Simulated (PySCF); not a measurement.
A series of related compounds: `CC(C)C(=O)Cl`, C$_{4}$H$_{7}$ClO; formyl chloride, CHClO; `C[C@H](F)C(=O)Cl`, C$_{3}$H$_{4}$ClFO; SMILES CC#CC(=O)Cl, C$_{4}$H$_{3}$ClO; acetyl chloride (CC(=O)Cl, C$_{2}$H$_{3}$ClO); valeryl chloride, C$_{5}$H$_{9}$ClO; 3-methylbenzoyl chloride (Cc1cccc(C(=O)Cl)c1, C$_{8}$H$_{7}$ClO); `CC(F)(F)C(=O)Cl`, C$_{3}$H$_{3}$ClF$_{2}$O.

One computed conformer, no relativistic terms, gas phase, one averaged value for each set of equivalent atoms. Shieldings: GIAO PBE0/pcSseg-1; geometry: GFN2-xTB; PySCF 2.14.0 with density-fitted response routines.

Scale: $^{35}$Cl vs HCl; $^{17}$O vs H2O (reference shieldings calculated alike).

Question: How does the $^{35}$Cl shift change along the series?

Answer: 
```
                compound                         change  δ (ppm)  HOMO–LUMO gap (eV)
     isobutyryl chloride       propynyl replaced by iPr      450                7.49
         formyl chloride         propynyl replaced by H      489                7.52
        C[C@H](F)C(=O)Cl  propynyl replaced by CH(CH3)F      429                7.47
             CC#CC(=O)Cl                           base      550                6.21
         acetyl chloride       propynyl replaced by CH3      470                7.59
        valeryl chloride       propynyl replaced by nBu      467                7.60
3-methylbenzoyl chloride   propynyl replaced by m-tolyl      406                5.55
         CC(F)(F)C(=O)Cl    propynyl replaced by CF2CH3      433                7.21
```

Question: How does the $^{17}$O shift change along the series?

Answer: 
```tsv
compound	change	δ (ppm)	HOMO–LUMO gap (eV)
isobutyryl chloride	propynyl replaced by iPr	583.2	7.49
formyl chloride	propynyl replaced by H	632.4	7.52
C[C@H](F)C(=O)Cl	propynyl replaced by CH(CH3)F	589.9	7.47
CC#CC(=O)Cl	base	593.5	6.21
acetyl chloride	propynyl replaced by CH3	607.1	7.59
valeryl chloride	propynyl replaced by nBu	590.8	7.60
3-methylbenzoyl chloride	propynyl replaced by m-tolyl	561.4	5.55
CC(F)(F)C(=O)Cl	propynyl replaced by CF2CH3	603.3	7.21
```

Cost: 8 timed runs behind this (PBE0/pcSseg-1 NMR shielding; inputs of 4 to 17 atoms) needed 6.7 to 34 s of wall time each (median 16 s), on one thread of various AMD EPYC, Arm Neoverse and Intel Xeon processors (where recorded). Some hosts were shared with other jobs.
